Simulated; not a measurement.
Q: Species: Fl. Configuration: [Rn] 5f14 6d10 7s2 7p2 (a chosen configuration; the ground configuration is not known). Method: scalar-relativistic Kohn-Sham, SOGGA, spin-unpolarised, spherical densities, point nucleus; computed with a radial shooting solver on a logarithmic mesh with Libxc functionals. Some entries of the table are withheld. Estimate them.

orbital,occ.,eigenvalue (hartree),<r> (bohr),<1/r> (bohr^-1)
1s,2,-7491.344,0.009357,203.5
2s,2,-1540.266,0.03943,47.72
2p,6,-1128.847,0.04060,32.16
3s,2,-414.3063,0.1035,16.75
3p,6,-305.1573,0.1145,12.60
3d,10,-243.9004,0.1060,11.29
4s,2,-119.4613,0.2209,7.269
4p,6,-84.30661,0.2512,5.739
4d,10,-61.02730,0.2596,5.120
4f,14,-39.73796,(1),4.754
5s,2,-31.63369,0.4346,3.439
5p,6,-19.91027,0.5084,2.750
5d,10,-11.37301,0.5721,2.351
6s,2,-6.05974,0.8772,1.578
5f,14,-3.60503,0.6729,1.924
6p,6,-2.84251,1.106,1.195
6d,10,-0.62581,1.546,0.8380
7s,2,(2),2.146,0.5982
7p,2,-0.11456,3.600,0.3504

A: 
(1) 4f <r> (bohr): 0.2459
(2) 7s eigenvalue (hartree): -0.57965

The calculation behind this took 0.26 s of wall time on one thread (processor not recorded).
